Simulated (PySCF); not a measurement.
C6H6O, SMILES C1OC(=C1C)C#C. Atoms are numbered in the order given.

```xyz
13

C     -0.3961     2.8509     0.0000
C     -0.0845     1.6726     0.0000
C      0.2578     0.3056     0.0000
C     -0.3737    -0.8999     0.0000
C     -1.7626    -1.4025     0.0000
C      1.0048    -1.5085     0.0000
O      1.5737    -0.1587     0.0000
H     -0.6673     3.8906     0.0000
H     -1.9758    -2.0260     0.8864
H     -1.9758    -2.0260    -0.8864
H     -2.4730    -0.5625     0.0000
H      1.3141    -2.0578     0.9055
H      1.3141    -2.0578    -0.9055
```
Charge 0, spin multiplicity 1.

Geometry: r2SCAN-D4/def2-SVP. The structure was generated by enumeration, and PubChem lists no compound with its InChIKey, so it may never have been made.

Two levels are set side by side: PBE/pcSseg-1 (PySCF) and B3LYP/pcSseg-1 (PySCF). GIAO shifts against H2O (¹⁷O), TMS (¹H), TMS (¹³C) at the same level; non-relativistic, no solvent, atoms listed together averaged. Differences are taken from unrounded values.

```json
[
 {"quantity": "δ(¹³C) of C1 (ppm)", "B3LYP": "91.7"},
 {"quantity": "δ(¹³C) of C2 (ppm)", "B3LYP": "77.7"},
 {"quantity": "δ(¹³C) of C3 (ppm)", "B3LYP": "154.2"},
 {"quantity": "δ(¹³C) of C4 (ppm)", "B3LYP": "139.2"},
 {"quantity": "δ(¹³C) of C5 (ppm)", "B3LYP": "14.8"},
 {"quantity": "δ(¹³C) of C6 (ppm)", "B3LYP": "83.6"},
 {"quantity": "δ(¹⁷O) of O7 (ppm)", "B3LYP": "164.0"},
 {"quantity": "δ(¹H) of H8 (ppm)", "B3LYP": "3.58"},
 {"quantity": "δ(¹H) of H12, H13 (ppm)", "B3LYP": "5.09"}
]
```

Task: What does PBE give, and how far is it from B3LYP? (An estimate is asked for; the answer gives what the named calculation found.)

Result: 
```tsv
quantity	PBE	PBE minus B3LYP
δ(¹³C) of C1 (ppm)	90.8	-0.9
δ(¹³C) of C2 (ppm)	80.1	2.4
δ(¹³C) of C3 (ppm)	149.8	-4.4
δ(¹³C) of C4 (ppm)	135.0	-4.2
δ(¹³C) of C5 (ppm)	15.4	0.6
δ(¹³C) of C6 (ppm)	84.2	0.6
δ(¹⁷O) of O7 (ppm)	175.3	11.3
δ(¹H) of H8 (ppm)	3.54	-0.04
δ(¹H) of H12, H13 (ppm)	5.16	0.07
```

Rough cost on one machine, each run with all the roots and properties that it gave: B3LYP against PBE within a factor of 2.
